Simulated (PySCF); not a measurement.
# Ag(CNMe)Cl: computed shieldings and shifts

Ag(CNMe)Cl, C2H3AgClN, point group C3v.

Cartesian coordinates in Å; atom numbers follow the order of the lines, from 1:
```xyz
8

Ag   -0.0075    0.0132   -2.7975
C    -0.0050    0.0046   -0.7796
N     0.0018   -0.0027    0.3831
C     0.0042   -0.0088    1.7906
H     0.2888    0.9845    2.1654
H     0.7245   -0.7536    2.1574
H    -0.9988   -0.2620    2.1622
Cl   -0.0080    0.0249   -5.0815
```

GIAO calculations in PySCF on the PBE0-D3(BJ)/def2-SVP structure: isolated species, scalar relativity only through the core potential, equivalent atoms averaged; basis pcSseg-1 (def2-TZVP on Ag).

Q: Give the isotropic shieldings (ppm) with B3LYP, PBE0.

A: 
```tsv
atoms	environment	B3LYP	PBE0
Cl8	chlorine bonded to Ag	1031	1057
N3	nitrogen bonded to 2 C	91.4	93.8
C2	carbon bonded to Ag, N	35.3	38.8
C4	carbon bonded to N, 3 H	153.1	158.1
H5/H6/H7	hydrogen on a carbon bonded to N	28.06	27.95
HOMO–LUMO gap (eV)	–	5.09	5.56
```

Q: And the chemical shifts, against references computed in the same way?

A: 
| atoms | nucleus, reference | B3LYP | PBE0 |
| --- | --- | --- | --- |
| Cl8 | ³⁵Cl, HCl | -100 | -114 |
| N3 | ¹⁵N, NH3 | 172.1 | 171.8 |
| C2 | ¹³C, TMS | 143.9 | 145.6 |
| C4 | ¹³C, TMS | 26.1 | 26.3 |
| H5/H6/H7 | ¹H, TMS | 3.32 | 3.32 |

Q: Which part of the shielding of Cl8 depends on the functional?

A: Diamagnetic: B3LYP 1148, PBE0 1148 ppm; paramagnetic: B3LYP -117, PBE0 -91 ppm. The diamagnetic part, set mainly by inner electrons, hardly moves; the paramagnetic part goes with low-lying magnetically allowed excitations and carries the spread.

Ag is described by an effective core potential, so it has no shielding of its own here; spin–orbit effects on the atoms bonded to it, which can be large, are absent, and the values of these neighbours are rough. Experimental scales use liquid or dissolved standards, which lie at an offset from isolated NH3 (liquid NH3: subtract about 20 ppm). Unscaled 15N shifts of sp2 nitrogen come out 20 to 40 ppm too high even then.

Wall-clock times with 8 atoms in the input: B3LYP/pcSseg-1 Ag:def2-TZVP NMR shielding, 8.9 s; PBE0/pcSseg-1 Ag:def2-TZVP NMR shielding, 9.4 s. They ran on one thread (processor not recorded). This isn't a like-for-like benchmark.
